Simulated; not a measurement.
A set of 12 reactions (ligand exchange), with CCSD(T)/CBS values in kJ/mol:

```tsv
reaction	ΔE
`S[SiH](Cl)CCl` + NH₃ → `N[SiH](Cl)CCl` + H₂S	-1.7
`F[CH2][GaH][SH]` + CH₃NH₂ → `C[NH][GaH][SH]` + `CF`	-70.2
`OC[O][Zn][Br]` + NH₃ → `[NH2][Zn][Br]` + `OCO`	42.2
`BO[CH2][GeH3]` + `[BH2][AlH][OH]` → `B[O][AlH][BH2]` + `O[CH2][GeH3]`	10.0
`COB(F)F` + NH₃ → `COB(N)F` + H–F	36.9
`C=NB(C)F` + HBr → `C=NB(F)Br` + CH₄	-69.8
`BC(=O)CCl` + `BS` → `BSB` + `O=CCCl`	-63.9
`C[CH2][Al]([F])[F]` + `[AlH2][SH]` → `[F][Al]([F])[S][AlH2]` + `CC`	-143.5
`FC([SiH3])Br` + `N=C(O)F` → `O/C(F)=N/[SiH3]` + `FCBr`	-65.8
`NBCF` + `O[SiH3]` → `NBO[SiH3]` + `CF`	-112.9
`BF` + `N#CO` → `BOC#N` + H–F	13.5
`CB([SiH3])CF` + `COB(C)O` → `COB(C)O[SiH3]` + `CBCF`	-102.7
```

Program: an electronic-structure code. Geometries: PBE0-D4/def2-TZVP. ΔE: electronic, gas phase. CBS: MP2 limit from def2 TZ/QZ plus the TZ coupled-cluster correction, frozen cores. This one scheme is used for every species. Functionals use def2-TZVPP. B3LYP here is the variant with VWN-RPA as its local correlation; programs differ in this. For Br, Ga, Ge outer-core shells are correlated without core-valence functions, which leaves a few kJ/mol of doubt a bond. Scalar relativity is left out up to krypton. One conformer a species, not always the lowest. Close contacts that the SMILES don't draw, and that count in the energies: Zn···O 2.23 Å in `OC[O][Zn][Br]`; Cl···B 2.37 Å in `BC(=O)CCl`; Al···F 1.99 Å in `[F][Al]([F])[S][AlH2]`.

Q: Give the mean, mean absolute and largest difference (level minus CCSD(T)/CBS, kJ/mol) for: r2SCAN-D4, ωB97X-V, ωB97M-V, B2PLYP, r2SCAN, PBE0, B3LYP, HF/def2-TZVPP, MP2/def2-TZVPP, SCS-MP2/def2-TZVPP, CCSD/def2-TZVPP, MP2/def2-QZVPP, MP2/CBS(def2), CCSD/CBS(def2). (An estimate is asked.)

A: the program gave:
```csv
level,mean,mean absolute,largest
r2SCAN-D4,2.5,4.5,12.5
ωB97X-V,1.7,3.4,9.3
ωB97M-V,1.9,3.6,9.0
B2PLYP,-0.5,4.1,7.9
r2SCAN,2.5,4.7,11.9
PBE0,3.2,5.5,14.6
B3LYP,1.0,6.1,13.4
HF/def2-TZVPP,-6.7,12.6,-26.2
MP2/def2-TZVPP,-2.8,3.6,-6.6
SCS-MP2/def2-TZVPP,-3.0,4.6,-10.2
CCSD/def2-TZVPP,-0.5,3.3,-6.0
MP2/def2-QZVPP,-3.2,3.8,-7.3
MP2/CBS(def2),-3.2,4.1,-7.0
CCSD/CBS(def2),-0.9,1.8,-3.4
```

The largest T1 diagnostic in the set is 0.016, for `BOC#N` (customary mark 0.02).

CCSD(T)/CBS is a level of theory with its own doubt, and the functionals carry their triple-zeta basis error, so these figures describe this set and don't rank the functionals.

Wall-clock times of runs on species here (2 to 15 atoms): PBE0-D4/def2-TZVPP single point (44 runs), 0.15 to 17 s each on 2 to 4 threads, plus one NVIDIA H100 GPU for one of the runs; B97M-V/def2-TZVPP single point (37 runs), 0.45 to 15 s each on 2 to 4 threads; PBE0-D4/def2-TZVP relaxation (44 runs), 0.6 s to 2.5 min each on 2 to 4 threads, plus one NVIDIA H100 GPU for 2 of the runs; PBE0-D4/def2-TZVP vibrational analysis (37 runs), 1.2 s to 3.6 min each on 2 to 4 threads. They ran on various AMD EPYC, Arm Neoverse and Intel Xeon processors (where recorded). Some hosts and some GPUs were shared, and the program was a development build.
